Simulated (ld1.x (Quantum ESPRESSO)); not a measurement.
## Building the TM potential for Po (Z = 84) (LDA (PZ), scalar-relativistic).

```json
{
 "Element": "Po",
 "Generator": "ld1.x (Quantum ESPRESSO) 7.5",
 "Type": "norm-conserving Troullier–Martins (Kleinman–Bylander form)",
 "Functional": "LDA (PZ)",
 "Relativity": "scalar-relativistic",
 "Frozen core": "[Xe] 4f14",
 "Valence charge": "16",
 "Reference configuration": "5d10 6s2 6p3 (charge +1)",
 "Partial waves": "6p (bound): rc 1.85 bohr; 5d (bound): rc 1.15 bohr; 6s (bound): rc 1.40 bohr",
 "Local potential": "the s channel",
 "Core correction": "none"
}
```

All-electron outer shells of the reference configuration (LDA (PZ), scalar-relativistic, ld1.x):

```tsv
shell	level (eV)	outermost node (bohr)	outermost maximum (bohr)
5p	-114.88	0.47	0.83
5d	-41.90	0.50	0.99
6s	-25.31	0.96	1.77
6p	-13.22	1.10	2.24
```

Results:

```
Cutoffs needed           : 110 Ry and 180 Ry (the cutoffs (Ry, on a coarse ladder) from which the occupation-weighted sum of valence levels, in a spherical-Bessel basis at the reference potential, stays within 10 and 1 mRy of its value at 400 Ry)
Ghost test               : no extra level below or beside the all-electron valence levels (p, d, s, f tested) (spherical-Bessel basis up to 400 Ry, 20 bohr box)
Largest excitation error : +9.9 meV (all-electron minus pseudo) for 5d10 6s2 6p0, out of 7 test configurations
```

Generation and tests took about 2.1 s on one core of a shared server CPU.
